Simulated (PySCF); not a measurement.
Species: trimethoxymethane, C₄H₁₀O₃.
Atom-mapped SMILES: `[CH3:1][O:2][CH:3]([O:4][CH3:5])[O:6][CH3:7]` (hydrogens: H8, H9, H10 on C1; H11 on C3; H12, H13, H14 on C5; H15, H16, H17 on C7)

Torsions of this conformer, `[CH3:1][O:2][CH:3]([O:4][CH3:5])[O:6][CH3:7]`: C1–O2–C3–O4 -69°, O2–C3–O4–C5 -64°, O2–C3–O6–C7 -62°.

The closed-shell ground state was solved at several levels (PySCF, density fitting, gas phase, non-relativistic). One conformer (not necessarily the lowest) at the PBE0-D3(BJ)/def2-SVP geometry, without solvent, vibrations or thermal averaging.

```csv
level,basis functions,HOMO (eV),LUMO (eV),gap (eV),dipole (D)
KT2/pcSseg-1,169,-6.32,0.72,7.04,1.23
B3LYP/def2-SVPD,229,-7.68,0.42,8.10,1.29
B3LYP/pcJ-1,289,-7.52,1.30,8.82,1.33
```

Q: Estimate the row for PBE0/pcSseg-1, a basis of 169 functions; the other rows only guide the guess.

A: HOMO -7.79 eV, LUMO 1.61 eV, gap 9.40 eV, dipole 1.35 D.

Q: Over all these levels, which gives the widest orbital gap and which the narrowest?

A: PBE0/pcSseg-1 (global hybrid, 25 % exact exchange) has the widest, 9.40 eV, and KT2/pcSseg-1 (GGA) the narrowest, 7.04 eV. The two share the basis. From the narrowest to the widest the HOMO moves by -1.47 eV and the LUMO by +0.89 eV.

Q: How far do the dipole and the HOMO energy spread over the levels?

A: The dipole runs from 1.23 to 1.35 D (mean 1.30 D) and the HOMO from -7.79 to -6.32 eV.

Wall times with 17 atoms in the input: PBE0/pcSseg-1 NMR shielding, 21 s; KT2/pcSseg-1 NMR shielding, 30 s; B3LYP/pcJ-1 indirect spin-spin coupling, 63 s; TDDFT B3LYP/def2-SVPD, 3.1 min. They ran on one thread (processor not recorded). Each time covers all that its run computed.
